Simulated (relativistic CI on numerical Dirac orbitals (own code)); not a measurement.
Sensitivity of the levels of Md X to α and to the nuclear radius

Calculated at this level of theory: Dirac-Coulomb-Breit CI, separate exchange-only KLI orbitals for each configuration, derivatives by finite differences, unscaled Slater integrals, QED left out (own radial code, finite nucleus).

Configuration list (outside the closed core [Rn]): 5f6, 5f5 7s, 5f4 7s2. Levels of other configurations are missing.

With x = (α/α₀)² − 1 an excitation energy changes as ω = ω₀ + qx; K = 2q/ω₀ is the relative enhancement. Terms are leading LS components, so labels can repeat. The field-shift factor is F = δν/δ⟨r²⟩ for the transition from the lowest level.

Lowest level 5f6 5D_0.

```
   Level  ω₀ (cm⁻¹)  q (cm⁻¹)      K  F (GHz/fm²)
5f6 7F_1     9660.1     17110   3.54         6.21
5f6 7F_2    17441.4     27240   3.12         10.2
5f6 7F_3    23305.0     32350   2.78         12.4
5f6 7F_4    27860.5     34940   2.51         13.8
5f6 7F_0    30299.9     28030   1.85         12.2
5f6 7F_6    31006.3     24280   1.57         11.2
5f6 7F_5    31056.5     34780   2.24         14.1
5f6 5L_6    41211.8     26130   1.27         13.2
5f6 7F_1    41307.3     34440   1.67         15.6
5f6 3F_2    46838.9     19390  0.828           12
5f6 5H_3    49139.7     21760  0.886           13
5f6 5D_2    50720.1     36830   1.45         17.5
5f6 5L_7    51187.7     29620   1.16         15.6
```

At this charge energies of transitions that change n are usually good to better than 1 %, and those within a shell (Δn = 0) to a few per cent. Terms inside the open d or f shell come out 10 to 20 % too wide with unscaled integrals. Levels and lines within the n = 5 or 6 shells can be off by up to 10 % or somewhat more, and those that change n by about 2 %, since core polarisation is missing.
